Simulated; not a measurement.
## Which is lower?

Two relaxed structures of CH₃SSi₂ (charge -1), singlet (PBE0-D4/def2-TZVPD; forces vanish, vibrations not checked).

A:

```xyz
7
angstrom
S 1.9536 0.4157 0.2957
C 0.3903 -0.3031 0.1819
Si -0.5381 -1.7950 0.4141
Si -1.2613 0.2696 -0.3131
H 2.6895 -0.6338 0.7397
H -1.9063 1.3636 0.5048
H -1.4531 0.7320 -1.7384
```

B:

```
atom    x (Å)    y (Å)    z (Å)
  S1  -0.4646  -2.4060   0.5604
  C2  -0.0076  -0.8195   0.5198
 Si3   1.3679   0.3840   0.6843
 Si4  -0.6572   0.7323  -0.3078
  H5   2.5650  -0.0835  -0.1253
  H6  -1.5711   1.7336   0.3361
  H7  -1.2324   0.4591  -1.6676
```

Basis: def2-TZVPPD; cores frozen in the correlated methods. B3LYP uses VWN-RPA correlation.

(1) Which structure is lower at CCSD(T), and by how much? (An estimate is asked for; the value comes from the calculation.)

No T1 diagnostic of these runs exceeds 0.026. The restricted Hartree–Fock reference is unstable towards an unrestricted one at one or more of these structures.

Answers

(1) By the calculation: A, by 0.326 eV (electronic energy, against the other). By their contacts, A is CH₃SSi₂ ([SH][C]1[Si][SiH2]1), total charge -1 and B is CH₃SSi₂ ([S][C]1[SiH][SiH2]1), total charge -1.

All methods give the same order:

| method | E(B) − E(A) (eV) |
| --- | --- |
| PBE-D4 | 0.175 |
| r2SCAN-D4 | 0.191 |
| PBE0-D4 | 0.287 |
| B3LYP-D4 | 0.182 |
| wB97M-V | 0.366 |
| HF | 0.347 |
| MP2 | 0.435 |
| CCSD | 0.370 |
| CCSD(T) | 0.326 |

Labels in which every atom is bracketed show which atoms are joined, not bond orders.

For scale, one of the runs: CCSD(T)/def2-TZVPPD, 235 basis functions, launched by `dft run in.yaml --threads 2 --pin off --events-out ev --progress --plain --max-ram 4352MiB`. The run took 2.5 min on 2 CPU threads of an Arm Neoverse V1 (shared host), with 3.8 GiB of host memory at its peak.
